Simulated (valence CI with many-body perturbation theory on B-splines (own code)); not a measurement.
## Energy levels of Ra⁸²⁺

Calculated by relativistic CI+MBPT: four valence electrons over a frozen Dirac-Fock core [He], radial functions for each j: 11 s, 11 p, 9 d, 7 f, 5 g, 2 h, 1 i, with the one-electron correlation potential Σ1, the two-electron term Σ2, the three-electron term Σ3, Breit, model QED; selected CI, second order for the rest (own B-spline code, finite nucleus).

The last digits are not significant, and no measured levels were compared; by estimate large intervals hold to a few tenths of a per cent, small ones and those within an open d or f shell to about a per cent. Among the levels kept, up to 280 cm⁻¹ of a level comes from second order outside the variational space, and about a tenth of that is noise between levels of different J, which matters for small intervals.

Levels 91 to 101 of 101, with energies above the lowest level, (2s^2 2p1/2^2) J=0. "Leading %" is the weight of the configuration and term that name the level; weights of strongly mixed levels are sums over their largest components and can fall short. In the jj column 3d3/2^4 stands for four electrons in 3d with j = 3/2. Lifetimes count E1, E2, E3, M1 and M2 decay at the calculated energies, and are blank where another channel may lead or the interval is too uncertain; long ones can be off by a factor of two.

| No. | Configuration | Term | J | E (eV) | Leading % | g | Lifetime | Leading jj |
| --- | --- | --- | --- | --- | --- | --- | --- | --- |
| 91 | 2s.2p2.3p | 3D° | 3 | 20621 | 47 | 1.156 | 1.72 fs | 2s 2p1/2 2p3/2 3p3/2 (98 %) |
| 92 | 2s.2p2.3d | 3D | 3 | 20627 | 34 | 1.210 | 277 as | 2s 2p1/2 2p3/2 3d3/2 (99 %) |
| 93 | 2s.2p2.3d | 3D | 2 | 20637 | 35 | 1.280 | 243 as | 2s 2p1/2 2p3/2 3d3/2 (100 %) |
| 94 | 2s.2p2.3p | 3P° | 0 | 20639 | 79 |  | 9.74 fs | 2s 2p1/2 2p3/2 3p3/2 (100 %) |
| 95 | 2s.2p2.3p | 1D° | 2 | 20642 | 43 | 1.082 | 2.06 fs | 2s 2p1/2 2p3/2 3p3/2 (99 %) |
| 96 | 2s.2p2.3p | 3S° | 1 | 20645 | 34 | 1.368 | 1.84 fs | 2s 2p1/2 2p3/2 3p3/2 (99 %) |
| 97 | 2s.2p2.3d | 3P | 1 | 20649 | 34 | 1.695 | 231 as | 2s 2p1/2 2p3/2 3d3/2 (100 %) |
| 98 | 2s.2p2.3p | 3P° | 1 | 20653 | 49 | 1.165 | 5.68 fs | 2s 2p1/2 2p3/2 3p3/2 (98 %) |
| 99 | 2s.2p2.3d | 3F | 2 | 20708 | 68 | 0.828 | 1.89 fs | 2s 2p1/2 2p3/2 3d3/2 (98 %) |
| 100 | 2s.2p2.3d | 3G | 3 | 20712 | 48 | 0.873 | 3.12 fs | 2s 2p1/2 2p3/2 3d3/2 (100 %) |
| 101 | 2s.2p2.3d | 3D | 1 | 20719 | 38 | 0.664 | 889 as | 2s 2p1/2 2p3/2 3d3/2 (99 %) |

Run time: the run behind this needed 3.9 min of wall time on one thread of Arm Neoverse V1. The host was shared, so the time is rough.
